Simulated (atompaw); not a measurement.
LDA (PW92) PAW (atompaw) dataset for Pu, scalar-relativistic all-electron reference.

```
Element                 : plutonium
Generator               : atompaw 4.2.0.5
Type                    : PAW
Functional              : LDA (PW92)
Relativity              : scalar-relativistic
Frozen core             : [Xe] 4f14 5d10
Valence charge          : 16
Reference configuration : 5f6 6s2 6p6 6d0 7s0 7p0 (charge +2)
Partial waves           : 6s (bound): rc 2.15 bohr; 7s (bound, empty): rc 2.10 bohr; 6p (bound): rc 2.90 bohr; 7p (bound, empty): rc 2.45 bohr; 6d (bound, empty): rc 3.00 bohr; 6d channel at 4.4 Ry: rc 3.00 bohr; 5f (bound): rc 3.00 bohr; 5f channel at -0.25 Ry: rc 3.00 bohr
Local potential         : bessel scheme, radius 2.10 bohr
Core correction         : smooth core density matched at 1.55 bohr
Augmentation charge     : gaussian compensation charge, radius 2.65 bohr; PAW radius 3.00 bohr; waves and projectors: custom polynom2 7 10 vanderbiltortho
```

All-electron outer shells of the reference configuration (LDA (PW92), scalar-relativistic, ld1.x):

```json
{"shell": "5p", "level (eV)": "-236.26", "outermost node (bohr)": "0.39", "outermost maximum (bohr)": "0.67"}
{"shell": "5d", "level (eV)": "-119.32", "outermost node (bohr)": "0.41", "outermost maximum (bohr)": "0.76"}
{"shell": "6s", "level (eV)": "-62.74", "outermost node (bohr)": "0.75", "outermost maximum (bohr)": "1.29"}
{"shell": "6p", "level (eV)": "-35.98", "outermost node (bohr)": "0.85", "outermost maximum (bohr)": "1.56"}
{"shell": "5f", "level (eV)": "-15.45", "outermost node (bohr)": "0.42", "outermost maximum (bohr)": "0.99"}
{"shell": "7s", "level (eV)": "-14.73", "outermost node (bohr)": "1.67", "outermost maximum (bohr)": "3.10"}
{"shell": "6d", "level (eV)": "-13.35", "outermost node (bohr)": "1.03", "outermost maximum (bohr)": "2.27"}
{"shell": "7p", "level (eV)": "-9.62", "outermost node (bohr)": "2.10", "outermost maximum (bohr)": "4.03"}
```

Calculated quality:

```json
{
 "Cutoffs needed": "30 Ry and 60 Ry (the cutoffs (Ry, on a coarse ladder) from which the occupation-weighted sum of valence levels, in a spherical-Bessel basis at the reference potential, stays within 10 and 1 mRy of its value at 400 Ry)",
 "Ghost test": "ghost state, extra bound levels that the all-electron valence spectrum of the same l lacks: p at -2.96 eV; a true bound ghost makes a file unfit for plane-wave use (spherical-Bessel basis up to 400 Ry, 20 bohr box)",
 "Lowest eigenvalue of the overlap operator": "0.30 (s channel)",
 "Overlap eigenvalues printed by atompaw (projector basis)": "0.247, 0.295, 3.35, 12.4, 19.8, 241, 8.35e+04, 9.74e+07",
 "Share of each valence orbital outside the PAW sphere": "6s 0 %, 7s 64 %, 6p 3 %, 7p 87 %, 6d 35 %, 5f 3 %"
}
```

Generation and tests took about 15 s on one core of a shared server CPU.
